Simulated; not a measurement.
Results of a calculation; reference values are marked as such.
Task: Species: Lv I. Configuration: [Rn] 5f14 6d9 7s2 7p5 (a chosen configuration; the ground configuration is not known). Code: a radial shooting solver on a logarithmic mesh with Libxc functionals. Model: scalar-relativistic Kohn-Sham, r2SCAN, spin-unpolarised, spherical densities, finite nucleus; meta-GGA in the generalised Kohn-Sham scheme; Fermi nuclear charge, rms radius 6.12 fm (estimated from 0.836 A^(1/3) + 0.57 fm). Some entries of the table are withheld. Estimate them.

orbital  occ.  eigenvalue (hartree)  <1/r> (bohr^-1)
1s          2             -7798.551            206.4
2s          2             -1619.220            48.70
2p          6             -1182.688              (1)
3s          2             -439.0505              (2)
3p          6             -322.9983            12.94
3d         10             -257.7103            11.53
4s          2             -128.5269            7.450
4p          6             -90.99545            5.914
4d         10             -66.10241              (3)
4f         14             -43.73492            4.881
5s          2             -34.98290            3.524
5p          6             -22.46647            2.837
5d         10                   (4)            2.434
6s          2              -7.28063            1.648
5f         14              -4.87046            2.021
6p          6              -3.70045            1.265
6d          9              -1.12232           0.9377
7s          2                   (5)           0.6752
7p          5              -0.23253           0.4386

Result: 
(1) 2p <1/r> (bohr^-1): 32.97
(2) 3s <1/r> (bohr^-1): 17.14
(3) 4d <1/r> (bohr^-1): 5.261
(4) 5d eigenvalue (hartree): -13.24600
(5) 7s eigenvalue (hartree): -0.89203

Cost: the run behind this took 0.23 s of wall time on one thread (processor not recorded).
